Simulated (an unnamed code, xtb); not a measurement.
# Relative energy of two isomers of C4H5BrCl2

Structure a: `Cl/C=C(/CCl)CBr`, a singlet. Structure b: `Cl[C@@H]1C[C@]1(Cl)CBr`, a singlet. Both are isolated molecules in the gas phase, relaxed with r2SCAN-D4/def2-SVP, each in the lowest conformer that the search found.

a (Å):

```yaml
atoms:
  - { symbol: C, position_ang: [-0.8787, 1.0080, 2.3589] }
  - { symbol: C, position_ang: [-0.1222, 1.2452, 1.2696] }
  - { symbol: C, position_ang: [1.3070, 0.8074, 1.2799] }
  - { symbol: C, position_ang: [-0.6220, 1.9393, 0.0552] }
  - { symbol: Br, position_ang: [0.1265, 3.7701, -0.0622] }
  - { symbol: Cl, position_ang: [-2.5233, 1.5001, 2.5315] }
  - { symbol: Cl, position_ang: [1.6203, -0.4474, 0.0035] }
  - { symbol: H, position_ang: [-0.4947, 0.4774, 3.2348] }
  - { symbol: H, position_ang: [1.5974, 0.3664, 2.2422] }
  - { symbol: H, position_ang: [1.9746, 1.6501, 1.0452] }
  - { symbol: H, position_ang: [-0.2847, 1.4331, -0.8587] }
  - { symbol: H, position_ang: [-1.7105, 2.0594, 0.0558] }
```

b (Å):

```yaml
atoms:
  - { symbol: C, position_ang: [1.2763, -1.3559, 0.3414] }
  - { symbol: C, position_ang: [0.9377, -2.0917, 1.6020] }
  - { symbol: C, position_ang: [0.3621, -0.7226, 1.3628] }
  - { symbol: C, position_ang: [-1.0962, -0.5483, 1.0804] }
  - { symbol: Br, position_ang: [-2.1919, -0.7662, 2.6892] }
  - { symbol: Cl, position_ang: [0.6596, -1.9142, -1.2194] }
  - { symbol: Cl, position_ang: [1.0715, 0.6239, 2.2848] }
  - { symbol: H, position_ang: [2.2719, -0.9149, 0.2427] }
  - { symbol: H, position_ang: [0.2287, -2.9233, 1.5329] }
  - { symbol: H, position_ang: [1.7224, -2.2019, 2.3552] }
  - { symbol: H, position_ang: [-1.3071, 0.4564, 0.6912] }
  - { symbol: H, position_ang: [-1.4395, -1.3038, 0.3626] }
```

Task: Estimate which is lower in electronic energy at CCSD(T)/def2-SVP + ΔMP2/def2-TZVPP, and by roughly how much.

Result: The CCSD(T)/def2-SVP + ΔMP2/def2-TZVPP calculation puts structure a lower, by 0.450 eV.

The same difference at several levels:

```json
{"level": "GFN2-xTB", "geometry": "GFN2-xTB", "E(b) − E(a) (eV)": "+0.003", "departure from the last row (eV)": "−0.447", "job, with rough time for the two": "optimisation"}
{"level": "HF/STO-3G", "geometry": "GFN2-xTB", "E(b) − E(a) (eV)": "−0.016", "departure from the last row (eV)": "−0.467", "job, with rough time for the two": "single point, 0.56 s"}
{"level": "r2SCAN-D4/def2-SVP//GFN2-xTB", "geometry": "GFN2-xTB", "E(b) − E(a) (eV)": "+0.298", "departure from the last row (eV)": "−0.152", "job, with rough time for the two": "single point, 4.8 s"}
{"level": "r2SCAN-D4/def2-SVP", "geometry": "r2SCAN-D4/def2-SVP", "E(b) − E(a) (eV)": "+0.314", "departure from the last row (eV)": "−0.137", "job, with rough time for the two": "optimisation, 45 s"}
{"level": "HF/def2-SVP", "geometry": "r2SCAN-D4/def2-SVP", "E(b) − E(a) (eV)": "+0.431", "departure from the last row (eV)": "−0.019", "job, with rough time for the two": "part of the CCSD(T) run"}
{"level": "MP2/def2-SVP", "geometry": "r2SCAN-D4/def2-SVP", "E(b) − E(a) (eV)": "+0.217", "departure from the last row (eV)": "−0.233", "job, with rough time for the two": "part of the CCSD(T) run"}
{"level": "CCSD(T)/def2-SVP", "geometry": "r2SCAN-D4/def2-SVP", "E(b) − E(a) (eV)": "+0.332", "departure from the last row (eV)": "−0.119", "job, with rough time for the two": "single point"}
{"level": "CCSD(T)/def2-SVP + ΔMP2/def2-TZVPP", "geometry": "r2SCAN-D4/def2-SVP", "E(b) − E(a) (eV)": "+0.450", "departure from the last row (eV)": "", "job, with rough time for the two": "single point, 97 s"}
```

As drawn, b has 2 C–C in place of 1 C=C. Structure a has no ring, b a 3-membered ring.

GFN2-xTB, HF/STO-3G find them nearly level. The largest departure from CCSD(T)/def2-SVP + ΔMP2/def2-TZVPP is that of HF/STO-3G, 0.467 eV. The last row adds to CCSD(T) the change of the MP2 difference between the two basis sets, here +0.119 eV.

With thermal terms from frequencies at re-optimised GFN2-xTB minima (ideal gas, soft modes damped towards free rotors, one conformer each, 298.15 K, 1 atm): the zero-point term adds +0.016 eV; ΔH is +0.453 and ΔG +0.494 eV.

The correlated steps freeze 23 core orbitals; the filled d shell of Br is correlated, in a basis made for valence electrons. Mirror images aren't counted in ΔG. Codes used: unnamed code, xtb 6.7.1; the last row on 4 threads of Arm Neoverse V2 on a shared host.
